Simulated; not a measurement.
Gas-phase electronic energies from the program, PBE0-D4/def2-TZVP geometries. CCSD(T)/CBS is the MP2 limit (def2-TZVPP, def2-QZVPP) plus CCSD(T) − MP2 in def2-TZVPP, frozen cores. DFT in def2-TZVPP. B3LYP here is the variant with VWN-RPA as its local correlation; programs differ in this. Each species was taken in one conformer, which may not be the lowest.

Consider the ligand exchange at the Al–C bond: `C[C](C)([AlH2])S` + `C[Si](O)(F)Cl` → `C[Si](F)(Cl)[O][AlH2]` + `CC(C)S`.

Q: Is it downhill or uphill in electronic energy at CCSD(T)/CBS, and by how much? (An estimate is asked.)

A: The calculation gave: Downhill: ΔE = -44.6 kcal/mol.

Q: What do these levels give: PBE0-D4, B3LYP-D4, ωB97M-V, PBE, r2SCAN, HF/def2-TZVPP, MP2/def2-TZVPP, SCS-MP2/def2-TZVPP, CCSD/def2-TZVPP, CCSD(T)/def2-TZVPP, SCS-MP2/def2-QZVPP, MP2/CBS(def2)? (Best estimate.)

A: Computed: PBE0-D4 -42.0, B3LYP-D4 -45.1, ωB97M-V -43.8, PBE -41.1, r2SCAN -44.4, HF/def2-TZVPP -51.7, MP2/def2-TZVPP -44.5, SCS-MP2/def2-TZVPP -46.0, CCSD/def2-TZVPP -46.0, CCSD(T)/def2-TZVPP -44.8, SCS-MP2/def2-QZVPP -46.1, MP2/CBS(def2) -44.2 kcal/mol.

Largest T1 diagnostic among the species: 0.011.

From PBE to PBE0 (25 % exact exchange), in def2-TZVPP and without D4, ΔE moves by −1.6 kcal/mol. In def2-TZVPP, CCSD(T) changes the Hartree–Fock value by +6.9 kcal/mol (the triples alone add +1.2 kcal/mol) and MP2 changes it by +7.2 kcal/mol. The D4 term adds +1.4 kcal/mol with B3LYP and +0.7 kcal/mol with PBE0; it sums over pairs of atoms, weighted by their polarisabilities, and B3LYP, whose exchange is more repulsive, gets the larger term.

Wall-clock times of runs on species here (9 to 14 atoms): PBE0-D4/def2-TZVPP single point (4 runs), 1.8 to 6 s each; B97M-V/def2-TZVPP single point (2 runs), 4.6 to 8.5 s each; PBE0-D4/def2-TZVP relaxation (4 runs), 10 s to 4.5 min each; CCSD(T)/def2-TZVPP single point (4 runs), 59 s to 16 min each. They ran on 4 threads of Arm Neoverse V1 (where recorded). Some hosts were shared with other jobs. The program was a development build.
